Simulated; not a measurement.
Correlation energies from several functionals, in hartree. Species: Og [Rn] 5f14 6d10 7s2 7p6; Rb4+ [Ar] 3d10 4s2 4p3; S+ [Ne] 3s2 3p3; O+ [He] 2s2 2p3; Sn21+ [Ar] 3d10 4s1. Calculated with a radial shooting solver on a logarithmic mesh with Libxc functionals: non-relativistic Kohn-Sham, r2SCAN, spin-polarised, spherical densities, point nucleus; meta-GGA in the generalised Kohn-Sham scheme. Every spin shell is full or empty, so the densities are truly spherical. Functionals are evaluated on that one density, not self-consistently.

functional       Og     Rb4+        S+        O+    Sn21+
PW92        -12.885  -3.1308   -1.1570  -0.45932  -3.2673
Wigner      -6.4050  -1.7029  -0.69827  -0.27342  -1.5725
Chachiyo    -12.760  -3.0854   -1.1336  -0.44424  -3.2364
PBE         -7.8600  -1.6477  -0.54225  -0.18826  -1.6065
PBEsol      -8.7236  -1.8868  -0.63620  -0.22664  -1.8423
LYP         -6.5797  -1.6386  -0.58827  -0.20688  -1.5767
PW91        -8.3917  -1.7972  -0.59710  -0.20931  -1.7875
AM05        -12.235  -2.8975   -1.0484  -0.41019  -3.0335
OP (B88)    -6.4969  -1.5783  -0.56365  -0.20909  -1.5441
TPSS        -7.8543  -1.6511  -0.54813  -0.19352  -1.6082
revTPSS     -7.9088  -1.6734  -0.56244  -0.20125  -1.6218
SCAN        -7.9012  -1.6498  -0.53891  -0.18903  -1.5990
B95         -9.8526  -2.0139  -0.63040  -0.20804  -2.1292
Tao-Mo      -7.7231  -1.5771  -0.49595  -0.16180  -1.5462

Timing: 5 timed runs behind this took 0.09 to 0.33 s of wall time each (median 0.14 s), on one thread (processor not recorded).
